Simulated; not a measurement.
Results of a calculation; reference values are marked as such.
Ionisation ladder of lithium, from Li I to Li III. Each ion is in the ground configuration listed by NIST, and IE = E(next ion) - E(this ion), with E = 0 for the bare nucleus. Level of theory: non-relativistic Kohn-Sham, r2SCAN, spin-unpolarised, spherical densities, point nucleus; meta-GGA in the generalised Kohn-Sham scheme; without spin polarisation the odd electron is poorly described (a radial shooting solver on a logarithmic mesh with Libxc functionals).

| species | configuration | E (hartree) | IE, Delta-SCF (eV) | <r> HOMO (bohr) | IE, NIST (eV) | kind | error (eV) |
|---|---|---|---|---|---|---|---|
| Li I | [He] 2s1 | -7.46555 | 5.005 | 4.00 | 5.392 | exp. | -0.387 |
| Li II | [He] | -7.28162 | 80.449 | 0.575 | 75.640 | theory | +4.809 |
| Li III | 1s1 | -4.32516 | 117.69 | 0.515 | 122.45 | theory | -4.8 |

Reference values: NIST Atomic Spectra Database (exp. = measured, semi-emp. = semi-empirical, theory = theoretical value adopted there). The ionisation energy per charge of the ion left behind rises most, in proportion, at Li II ([He]), from 5.005 to 40.225 eV. Spin polarisation and multiplet splitting are left out, so open shells lie too high by an amount that depends on their filling.

Run times: 3 timed runs behind this took 0.03 to 4.9 s of wall time each, on one thread (processor not recorded).
